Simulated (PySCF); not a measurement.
C₄H₅, charge +1, singlet, at a GFN2-xTB geometry (a state made from the parent by changing its charge). Base run: CCSD(T)/6-31G in PySCF.

Here is a job for PySCF.
```python
from pyscf import gto, scf, cc

mol = gto.Mole()
mol.atom = '''
    C    -1.728995    0.636489   -0.054494
    C    -0.576655    0.187998    0.185136
    C     0.669524   -0.300407    0.472681
    C     1.591701   -0.520324   -0.499252
    H    -2.595569    0.016892   -0.270787
    H    -1.984917    1.692840   -0.070609
    H     0.893417   -0.506518    1.515307
    H     1.381736   -0.319412   -1.540836
    H     2.571881   -0.906340   -0.257496
'''
mol.basis = '6-31g'
mol.charge = 1
mol.spin = 0
mol.verbose = 4
mol.build()

mf = scf.RHF(mol)
mf.kernel()

mycc = cc.CCSD(mf)
mycc.kernel()
et = mycc.ccsd_t()
print('E(CCSD(T)) = %.10f' % (mycc.e_tot + et))
```

Variants of this job, named by their change:

| change | ΔE vs base (mEh) | MP2 correlation (Eh) | CC correlation without the perturbative part (Eh) | basis functions |
|---|---|---|---|---|
| base | 0.000 | -0.33235 | -0.37101 | 46 |
| cart = on | 0.000 | -0.33235 | -0.37101 | 46 |
| density fitting = JK and correlation | 0.056 | -0.33224 | -0.37098 | 46 |
| method = mp2 | 52.524 | -0.33235 | - | 46 |
| cc.iterative_damping = 0.8 | 0.000 | -0.33235 | -0.37101 | 46 |
| cc.conv_tol = 1e-5 | 0.000 | -0.33235 | -0.37101 | 46 |
| cc.conv_tol = 1e-9 | 0.000 | -0.33235 | -0.37101 | 46 |
| method = cisd | 59.333 | - | - | 46 |
| frozen = 3 | 3.735 | -0.32842 | -0.36736 | 46 |
| method = ccsd | 13.863 | -0.33235 | -0.37101 | 46 |
